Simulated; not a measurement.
The numbers below are computed, except where a source is named.
Bk I, configuration [Rn] 5f9 7s2. Code: a radial shooting solver on a logarithmic mesh with Libxc functionals. Model: scalar-relativistic Kohn-Sham, LDA (Slater exchange, Perdew-Wang correlation), spin-unpolarised, spherical densities, finite nucleus; Fermi nuclear charge, rms radius 5.82 fm (estimated from 0.836 A^(1/3) + 0.57 fm); hard spherical wall at 12 bohr.

Normalised radial functions P(r) = r R(r), r in bohr:

```
   r/bohr * 6p, o 7s (the largest magnitude, 0.906, reaches the edge; | marks zero, & curves that meet)
0.0007151                             *o
0.0009848                             *o
 0.001356                             *o
 0.001853                             *o
 0.002551                             *o
 0.003514                             |&
 0.004839                             |&
 0.006664                             |&
 0.009177                             |o*
  0.01264                             o  *
   0.0174                            o|   *
  0.02378                            o|    *
  0.03274                           o |    *
  0.04509                            o|  *
  0.06209                           * o
  0.08551                       *     | o
   0.1178                       *     | o
   0.1622                            o|*
   0.2233                          o  |        *
   0.3051                            o|     *
   0.4202                      *      |   o
   0.5786               *             |   o
   0.7968                         o   *
    1.097                     o       |                   *
    1.511                           o |                          *
    2.081                             |        o          *
    2.866                             |        *      o
    3.915                             |  *            o
    5.392                             *          o
    7.425                             *   o
    10.23                             *o
```

6p: eigenvalue -23.931 eV, 4 radial nodes at r = 0.0554, 0.157, 0.359, 0.803 bohr, <r> = 1.69 bohr, 90 % of the charge inside 2.46 bohr. 7s: eigenvalue -4.113 eV, 6 radial nodes at r = 0.0139, 0.0581, 0.149, 0.326, 0.684, 1.59 bohr, <r> = 3.92 bohr, 90 % of the charge inside 5.81 bohr.

Cost: the run behind this took 0.19 s on one thread (processor not recorded).
